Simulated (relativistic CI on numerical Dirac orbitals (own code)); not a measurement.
**Slater and spin-orbit integrals, Fl96+**

Calculated at this level of theory: Dirac-Coulomb-Breit CI, separate exchange-only KLI orbitals for each configuration, model QED (radiative potential, 1s self-energy scaled to tabulated hydrogen-like ionisation energies up to Z = 110 and extrapolated), unscaled Slater integrals (own radial code, finite nucleus).

Slater integrals F^k, G^k are unscaled and averaged over j, outside the closed core [Ne]; ζ comes from projecting the Hamiltonian with its Breit term on Σ l·s of the shell.

- 3s2.3p5.3d: ζ(3p) = 1.7473e+07, F^2(3p,3d) = 914990, G^1(3p,3d) = 971590, G^3(3p,3d) = 644480, ζ(3d) = 1.8429e+06 cm⁻¹; <r>(3p) = 0.1047, <r^2>(3p) = 0.01293, <r>(3d) = 0.09753, <r^2>(3d) = 0.01101 (bohr units).
- 3s.3p6.3d: G^2(3s,3d) = 842670, ζ(3d) = 1.8497e+06 cm⁻¹; <r>(3s) = 0.09889, <r^2>(3s) = 0.01136, <r>(3d) = 0.09753, <r^2>(3d) = 0.01101 (bohr units).
- 3s2.3p5.4s: ζ(3p) = 1.7553e+07, G^1(3p,4s) = 146430 cm⁻¹; <r>(3p) = 0.1044, <r^2>(3p) = 0.01288, <r>(4s) = 0.1908, <r^2>(4s) = 0.04139 (bohr units).

Averages of the first 10 configurations, taken without configuration mixing, which lowers the lowest level and can move excited configurations by several eV; other configurations of the list can lie among them:

```json
{"Configuration": "3s2.3p6", "Parity": "even", "States": "1", "Average energy above the lowest level (eV)": "1.5"}
{"Configuration": "3s2.3p5.3d", "Parity": "odd", "States": "60", "Average energy above the lowest level (eV)": "1877.7"}
{"Configuration": "3s.3p6.3d", "Parity": "even", "States": "20", "Average energy above the lowest level (eV)": "4467.1"}
{"Configuration": "3s2.3p5.4s", "Parity": "odd", "States": "12", "Average energy above the lowest level (eV)": "6974.5"}
{"Configuration": "3s2.3p5.4p", "Parity": "even", "States": "36", "Average energy above the lowest level (eV)": "7984.8"}
{"Configuration": "3s2.3p5.4d", "Parity": "odd", "States": "60", "Average energy above the lowest level (eV)": "8748.4"}
{"Configuration": "3s2.3p5.4f", "Parity": "even", "States": "84", "Average energy above the lowest level (eV)": "9052.5"}
{"Configuration": "3s.3p6.4s", "Parity": "even", "States": "4", "Average energy above the lowest level (eV)": "9574.5"}
{"Configuration": "3p6.3d2", "Parity": "even", "States": "45", "Average energy above the lowest level (eV)": "8954.2"}
{"Configuration": "3p5.3d3", "Parity": "odd", "States": "720", "Average energy above the lowest level (eV)": "10825.1"}
```

The calculation behind this took 2 s of wall time on one thread of Arm Neoverse N1. The host was shared with other jobs.
